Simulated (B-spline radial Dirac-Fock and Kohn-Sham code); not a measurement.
# Binding energies of Pa⁺ in different valence configurations

The computed values come from an atomic code on a B-spline grid: multi-electron Dirac-Fock with separately optimised hole states, Breit and Lamb-shift corrections added in first order. No correlation.

Reference: the tabulated ground configuration [Rn] 5f2 7s2, with 1s 112606.7 eV, 2p1/2 20326.3 eV, 2p3/2 16743.7 eV, 4d5/2 724.8 eV, 4f5/2 380.7 eV, 5p3/2 211.3 eV, Kα1 95863.0 eV, Kβ1 108412.9 eV, Lα1 13287.3 eV, Lβ2 16018.9 eV.

Shifts from the reference in eV.

```
   configuration  average energy      1s   2p1/2   2p3/2   4d5/2   4f5/2   5p3/2    Kα1    Kβ1    Lα1    Lβ2
    [Rn] 6d2 7s2           +3.28  +10.24  +10.83  +11.01  +11.71  +11.60  +10.60  -0.76  -1.69  -0.83  -0.70
    [Rn] 5f3 7s1           +3.01   -6.12   -6.43   -6.51   -6.78   -6.74   -6.43  +0.39  +0.74  +0.32  +0.27
[Rn] 5f1 6d1 7s2           +0.34   +4.97   +5.25   +5.33   +5.68   +5.63   +5.19  -0.36  -0.80  -0.39  -0.35
    [Rn] 5f2 6d2           +2.07   -3.27   -3.43   -3.44   -3.34   -3.35   -3.31  +0.17  +0.13  -0.04  -0.10
```
